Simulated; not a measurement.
Two isomers of CH6BNO: A = `BNCO`, B = `CNBO`.

Program: an electronic-structure code. Geometries: PBE0-D4/def2-TZVP. ΔE: electronic, gas phase. CCSD(T)/CBS is the MP2 limit (def2-TZVPP, def2-QZVPP) plus CCSD(T) − MP2 in def2-TZVPP, frozen cores. Functionals use def2-TZVPP. B3LYP here is the variant with VWN-RPA as its local correlation; programs differ in this. Each species was taken in one conformer, which may not be the lowest.

A:

Z-matrix (Å, degrees):
```
C
N 1 1.438
O 1 1.402 2 112.7
H 1 1.095 2 107.2 3 -123.9
H 1 1.093 2 110.7 3 117.5
B 2 1.387 1 126.3 3 115.7
H 2 1.010 1 113.3 3 -62.8
H 3 0.962 1 107.9 2 -61.5
H 6 1.198 2 118.5 1 0.6
H 6 1.196 2 119.2 1 -179.3
```

B:

Z-matrix (Å, degrees):
```
C
N 1 1.440
H 1 1.095 2 112.0
H 1 1.091 2 109.1 3 119.3
H 1 1.095 2 112.0 3 -121.5
B 2 1.395 1 126.3 3 -119.4
H 2 1.009 1 115.2 3 60.6
O 6 1.374 2 118.7 1 -180.0
H 6 1.203 2 119.7 1 0.0
H 8 0.957 6 112.4 2 -180.0
```

(1) Which isomer does CCSD(T)/CBS put lower? Give the gap. (Estimate.)

(2) Give E(B) − E(A) in kJ/mol with B2PLYP, B3LYP, PBE0-D4, CCSD(T)/def2-SVP, B3LYP-D4, HF/def2-TZVPP, BLYP-D4. (Estimate.)

(3) Does the order hold for the free energy at 298.15 K (harmonic terms from PBE0-D4)? (An estimate is asked.)

Largest T1 diagnostic: 0.012.

Results:

(1) The program gave: B, by 171.5 kJ/mol.

(2) The program gave: B2PLYP -172.8, B3LYP -171.8, PBE0-D4 -169.9, CCSD(T)/def2-SVP -174.4, B3LYP-D4 -170.9, HF/def2-TZVPP -173.6, BLYP-D4 -167.7. None reverses the order clearly.

(3) Computed: Yes: G(B) − G(A) = -169.5 kJ/mol, for one conformer each.

From BLYP to BHLYP (50 % exact exchange), in def2-TZVPP and without D4, E(B) − E(A) moves by −5.7 kJ/mol. Leaving LDA and LC-ωPBE aside and taking each functional with its dispersion term where it has one, the values, not all of them listed here, spread over 12.8 kJ/mol, from B97M-V to revPBE-D4.

Wall times of runs on species here (10 atoms): revPBE-D4/def2-TZVPP single point (2 runs), 0.9 to 2.1 s each; PBE-D4/def2-TZVPP single point (2 runs), 1.1 to 2.7 s each; PBE0-D4/def2-TZVPP single point (2 runs), 1.1 to 2.9 s each; B97M-V/def2-TZVPP single point (2 runs), 3.2 to 9.5 s each; PBE0-D4/def2-TZVP relaxation (2 runs), 7.5 to 27 s each; PBE0-D4/def2-TZVP vibrational analysis (2 runs), 44 s to 1.9 min each. They ran on 2 threads of AMD EPYC 9B45 or Arm Neoverse V1. The hosts were shared, and the program was a development build.
